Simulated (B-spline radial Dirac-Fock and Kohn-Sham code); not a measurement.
## Relativistic shifts of the levels of Fr²⁺

System: Fr²⁺, 1s2 2s2 2p6 3s2 3p6 3d10 4s2 4p6 4d10 4f14 5s2 5p6 5d10 6s2 6p5.

Both columns are ΔSCF binding energies of the configuration average from an atomic code on a B-spline grid: non-relativistic Hartree-Fock with a point nucleus, and Dirac-Fock with a finite nucleus and the Coulomb interaction alone, averaged over the two j levels with weights 2j+1.

```
shell  Hartree-Fock (eV)  Dirac-Fock (eV)  shift (eV)  shift (%)
   1s            89977.8         101753.8   +11776.01     +13.09
   2s            15533.9          18745.3    +3211.49     +20.67
   2p            14971.5          16066.4    +1094.88      +7.31
   3s             3880.4           4695.5     +815.01     +21.00
   3p             3609.5           3918.4     +308.88      +8.56
   3d             3109.2           3079.7      -29.49      -0.95
   4s              972.1           1184.5     +212.47     +21.86
   4p              848.8            923.5      +74.66      +8.80
   4d              621.8            609.0      -12.87      -2.07
   4f              308.5            277.9      -30.57      -9.91
   5s              217.2            261.4      +44.24     +20.37
   5d              88.25            81.69       -6.56      -7.43
   6s              43.56            50.52       +6.96     +15.98
   6p              30.42            31.21       +0.80      +2.62
```

Relativity binds 1s, 2s, 2p, 3s, 3p, 4s, 4p, 5s, 6s, 6p more strongly, among those listed most of all 4s in relative terms, and 3d, 4d, 4f, 5d more weakly, because the contracted s and p shells screen the nucleus better.

Values without a named source are computed, but for edge energies of neutral atoms, which are taken from tables.
